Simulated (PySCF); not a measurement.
PBE0-D3(BJ)/def2-SVP geometry optimisation, IEF-PCM water with PySCF 2.14 and geomeTRIC: [Ag(CH3)4]2-, charge -2, multiplicity 2. Start (model start, shaken):

```
17

Ag    0.0000    0.0045   -0.0041
C     2.2666   -0.0068   -0.0149
H     2.6571    1.0538   -0.0074
H     2.6469   -0.5095    0.9005
H     2.6578   -0.5308   -0.8956
C    -2.2696   -0.0202   -0.0069
H    -2.6847   -1.0530   -0.0276
H    -2.6597    0.4978    0.8992
H    -2.6539    0.5140   -0.9329
C    -0.0081    2.2793    0.0017
H    -0.0230    2.6491    1.0190
H     0.8830    2.6721   -0.5289
H    -0.8957    2.6695   -0.5256
C    -0.0017   -2.2783    0.0010
H    -0.0184   -2.6551   -1.0133
H     0.8720   -2.6433    0.5186
H    -0.9048   -2.6262    0.5283
```

| step | E − E(start) / kcal mol⁻¹ | largest force / Eh bohr⁻¹ |
| --- | --- | --- |
| 0 | 0.00 | 0.02058 |
| 1 | -3.27 | 0.00547 |
| 2 | -3.68 | 0.00288 |
| 3 | -3.95 | 0.00153 |
| 4 | -4.08 | 0.00166 |
| 5 | -4.23 | 0.00166 |
| 6 | -4.37 | 0.00284 |
| 7 | -4.52 | 0.00246 |
| 8 | -3.83 | 0.01036 |
| 9 | -4.91 | 0.00444 |
| 10 | -5.12 | 0.00259 |
| 11 | -5.31 | 0.00202 |
| 12 | -5.61 | 0.00229 |
| 13 | -5.81 | 0.00294 |
| 14 | -5.90 | 0.00116 |
| 15 | -5.97 | 0.00076 |
| 16 | -5.54 | 0.00777 |
| 17 | -6.07 | 0.00382 |
| 18 | -6.17 | 0.00215 |
| 19 | -6.30 | 0.00143 |
| 20 | -6.38 | 0.00118 |
| 21 | -6.41 | 0.00054 |
| 22 | -6.43 | 0.00036 |
| 23 | -6.46 | 0.00063 |
| 24 | -6.47 | 0.00066 |
| 25 | -6.50 | 0.00077 |
| 26 | -6.54 | 0.00054 |
| 27 | -6.56 | 0.00066 |
| 28 | -6.58 | 0.00073 |
| 29 | -6.60 | 0.00096 |
| 30 | -6.62 | 0.00092 |
| 31 | -6.64 | 0.00068 |
| 32 | -6.66 | 0.00081 |
| 33 | -6.69 | 0.00073 |
| 34 | -6.72 | 0.00081 |
| 35 | -6.74 | 0.00080 |
| 36 | -6.77 | 0.00133 |
| 37 | -6.79 | 0.00101 |
| 38 | -6.80 | 0.00032 |
| 39 | -6.80 | 0.00023 |

The optimisation met its thresholds. End point:

```
17

Ag   -0.0125    0.0236   -0.0756
C     2.1893    0.5278   -0.3697
H     2.3851    1.4758   -0.9116
H     2.6613    0.6445    0.6270
H     2.7692   -0.2635   -0.8869
C    -2.1252   -0.5549   -0.6943
H    -2.2009   -1.5293   -1.2186
H    -2.7416   -0.6580    0.2220
H    -2.6501    0.1901   -1.3270
C    -0.5995    2.1961    0.4819
H    -0.6822    2.3270    1.5817
H     0.1452    2.9440    0.1439
H    -1.5784    2.5066    0.0654
C     0.5013   -2.1490    0.5138
H     0.7090   -2.7179   -0.4148
H     1.4086   -2.2513    1.1434
H    -0.3145   -2.6948    1.0304
```

Metal–donor distances, start → end: C2 2.267 → 2.278 Å, C6 2.270 → 2.276 Å, C10 2.275 → 2.318 Å, C14 2.283 → 2.309 Å.

No frequencies were computed, so the end point may be a saddle point.

The job took 19 min on one thread of Arm Neoverse V2 (shared host), with 147 basis functions and a peak of 1.4 GiB, launched as `OMP_NUM_THREADS=1 python lf_run.py task.json out`.
